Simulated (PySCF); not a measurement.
CH8Si2, triplet, at the geometry of the source list (a higher spin typed on purpose: for a closed-shell molecule this is an excited state); M062X/6-31G, SS(V)PE(dichloromethane) (PySCF).

PySCF was given this input:
```python
from pyscf import gto, scf, dft, solvent

mol = gto.M(
    atom='''
Si    1.44960000    0.72700000    0.00300000
C     0.22650000   -0.71960000   -0.12960000
Si   -1.60030000   -0.24820000    0.08260000
H     2.82150000    0.23370000   -0.16280000
H     1.16780000    1.71040000   -1.04620000
H     1.32870000    1.35930000    1.31920000
H     0.48610000   -1.47070000    0.61780000
H     0.35570000   -1.20270000   -1.09860000
H    -1.98560000    0.72250000   -0.94390000
H    -1.81040000    0.33260000    1.41120000
H    -2.43960000   -1.44440000   -0.05260000
''',
    basis='6-31g',
    spin=2,
    verbose=4,
)

mf = dft.UKS(mol)
mf.xc = 'm062x'
mf = mf.PCM()
mf.with_solvent.method = 'SS(V)PE'
mf.with_solvent.eps = 8.93
mf.kernel()
```

Output, abridged:

```
PySCF version 2.14.0

[INPUT] verbose = 4
[INPUT] num. atoms = 11
[INPUT] num. electrons = 42
[INPUT] charge = 0
[INPUT] spin (= nelec alpha-beta = 2S) = 2
[INPUT] symmetry False subgroup None
[INPUT] Mole.unit = angstrom
[INPUT] Symbol           X                Y                Z      unit          X                Y                Z       unit  Magmom
[...]
nuclear repulsion = 150.563967781073
number of shells = 35
number of NR pGTOs = 146
number of NR cGTOs = 51
basis = 6-31g
ecp = {}

******** <class 'pyscf.solvent._attach_solvent.PCMUKS'> ********
method = PCMUKS
initial guess = minao
damping factor = 0
level_shift factor = 0
DIIS = <class 'pyscf.scf.diis.CDIIS'>
diis_start_cycle = 1
diis_space = 8
diis_damp = 0
SCF conv_tol = 1e-09
SCF conv_tol_grad = None
SCF max_cycles = 50
direct_scf = True
direct_scf_tol = 1e-13
number electrons alpha = 22  beta = 20
XC library pyscf.dft.libxc version 7.1.2
    S. Lehtola, C. Steigemann, M. J. T. Oliveira, and M. A. L. Marques,  SoftwareX 7, 1–5 (2018)
XC functionals = m062x
    Y. Zhao and D. G. Truhlar,  Theor. Chem. Acc. 120, 215 (2008)
    Y. Zhao and D. G. Truhlar,  Theor. Chem. Acc. 120, 215 (2008)
radial grids:
    Treutler-Ahlrichs [JCP 102, 346 (1995); DOI:10.1063/1.469408] (M4) radial grids

becke partition: Becke, JCP 88, 2547 (1988); DOI:10.1063/1.454033
pruning grids: <function nwchem_prune>
grids dens level: 3
symmetrized grids: False
atomic radii adjust function: <function treutler_atomic_radii_adjust>
small_rho_cutoff = 0
******** <class 'pyscf.solvent.pcm.PCM'> (In testing) ********

WARN: PCM is an experimental feature. It is still in testing.
Features and APIs may be changed in the future.

lebedev_order = 29 (302 grids per sphere)
eps = 8.93
frozen = False
Set gradient conv threshold to 3.16228e-05
tot grids = 130944
PCM E_diel = -0.000359903121159681
Solvent Energy = -0.000359903121159681
init E= -621.62648564195

PCM E_diel = -0.00346212460634114
Solvent Energy = -0.00346212460634114
cycle= 1 E= -621.38875984787  delta_E= 0.238  |g|= 0.122  |ddm|= 4.15

PCM E_diel = -0.00245128238931139
Solvent Energy = -0.00245128238931139
cycle= 2 E= -621.403019926678  delta_E= -0.0143  |g|= 0.0697  |ddm|= 0.486

PCM E_diel = -0.00229720340866313
Solvent Energy = -0.00229720340866313
cycle= 3 E= -621.406081798983  delta_E= -0.00306  |g|= 0.0245  |ddm|= 0.18

PCM E_diel = -0.00236530171430549
Solvent Energy = -0.00236530171430549
cycle= 4 E= -621.406847789592  delta_E= -0.000766  |g|= 0.0122  |ddm|= 0.0761

PCM E_diel = -0.00234089238769867
Solvent Energy = -0.00234089238769867
cycle= 5 E= -621.407167272402  delta_E= -0.000319  |g|= 0.00494  |ddm|= 0.0516

PCM E_diel = -0.00232031286357431
Solvent Energy = -0.00232031286357431
cycle= 6 E= -621.407341031379  delta_E= -0.000174  |g|= 0.00251  |ddm|= 0.036

PCM E_diel = -0.00231094208263119
Solvent Energy = -0.00231094208263119
cycle= 7 E= -621.407386164094  delta_E= -4.51e-05  |g|= 0.000725  |ddm|= 0.0243

PCM E_diel = -0.00230407799070064
Solvent Energy = -0.00230407799070064
cycle= 8 E= -621.407389334156  delta_E= -3.17e-06  |g|= 0.000216  |ddm|= 0.00793

PCM E_diel = -0.00230144337998005
Solvent Energy = -0.00230144337998005
cycle= 9 E= -621.40738948866  delta_E= -1.55e-07  |g|= 3.7e-05  |ddm|= 0.00261

PCM E_diel = -0.00230114907927691
Solvent Energy = -0.00230114907927691
cycle= 10 E= -621.407389500623  delta_E= -1.2e-08  |g|= 2.82e-05  |ddm|= 0.00114

PCM E_diel = -0.00230087597743157
Solvent Energy = -0.00230087597743157
cycle= 11 E= -621.407389511798  delta_E= -1.12e-08  |g|= 2.45e-05  |ddm|= 0.00115

PCM E_diel = -0.00230074203108114
Solvent Energy = -0.00230074203108114
cycle= 12 E= -621.40738953059  delta_E= -1.88e-08  |g|= 2.2e-05  |ddm|= 0.00223

PCM E_diel = -0.00230073163193689
Solvent Energy = -0.00230073163193689
cycle= 13 E= -621.407389556641  delta_E= -2.61e-08  |g|= 1.56e-05  |ddm|= 0.00388

PCM E_diel = -0.00230108412667317
Solvent Energy = -0.00230108412667317
cycle= 14 E= -621.407389579841  delta_E= -2.32e-08  |g|= 6.9e-06  |ddm|= 0.00624

PCM E_diel = -0.00230140781606415
Solvent Energy = -0.00230140781606415
cycle= 15 E= -621.407389582776  delta_E= -2.94e-09  |g|= 3.5e-06  |ddm|= 0.00236

PCM E_diel = -0.00230157469038099
Solvent Energy = -0.00230157469038099
cycle= 16 E= -621.40738958306  delta_E= -2.84e-10  |g|= 1.65e-06  |ddm|= 0.000634

PCM E_diel = -0.00230158114857777
Solvent Energy = -0.00230158114857777
Extra cycle  E= -621.407389583078  delta_E= -1.81e-11  |g|= 1.12e-06  |ddm|= 3.34e-05
converged SCF energy = -621.407389583078  <S^2> = 2.0057467  2S+1 = 3.0038287
```
